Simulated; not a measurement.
Sr III, configuration [Kr] (the NIST ground configuration).

All-electron calculation, scalar-relativistic Kohn-Sham, exchange-only LDA, spin-polarised, spherical densities, finite nucleus; Fermi nuclear charge, rms radius 4.224 fm. Program: a radial shooting solver on a logarithmic mesh with Libxc functionals.

Energy parts (Ry):
total: -6343.52808
kinetic: 6508.02809
electron-nucleus: -15260.08062
Hartree: 2603.41679
exchange: -194.89234

Orbitals (lengths in bohr, moments of r in powers of bohr; r(90%) holds 90 % of the orbital's charge):
orbital  occ.  eigenvalue (Ry)  r(90%)   <1/r>
1s          2        -1170.382  0.0702   38.94
2s          2        -159.2714   0.267   8.690
2p          6        -141.7405   0.245   8.492
3s          2        -25.34500   0.732   2.913
3p          6        -19.68967   0.759   2.760
3d         10        -10.31877   0.810   2.506
4s          2         -3.91332    1.99  0.9957
4p          6         -2.58044    2.33  0.8554
5s          0         -0.94079    5.13  0.3652
4d          0         -0.89722    3.92  0.5256
5p          0         -0.67153    6.32  0.2993
4f          0         -0.26813    11.7  0.1495

The highest occupied level is 4p at -35.109 eV. For comparison, the ionisation energy in NIST's Atomic Spectra Database is 42.884 eV (measured). In exact Kohn-Sham theory the highest level is minus the ionisation energy, but local and semilocal functionals leave it too shallow, through self-interaction and a potential that decays too fast; potentials with the right tail come closer. Summed over all electrons, <r^2> = 26.43 bohr^2, which gives a Langevin (diamagnetic) susceptibility term of -20.9 x 10^-6 cm^3/mol. The density falls to 0.001 e/bohr^3 at r = 3.35 bohr. The electron density at the nucleus is 6.168e+04 e/bohr^3 (large components only).

Time and hardware: the calculation behind this took 0.22 s of wall time on one thread (processor not recorded).
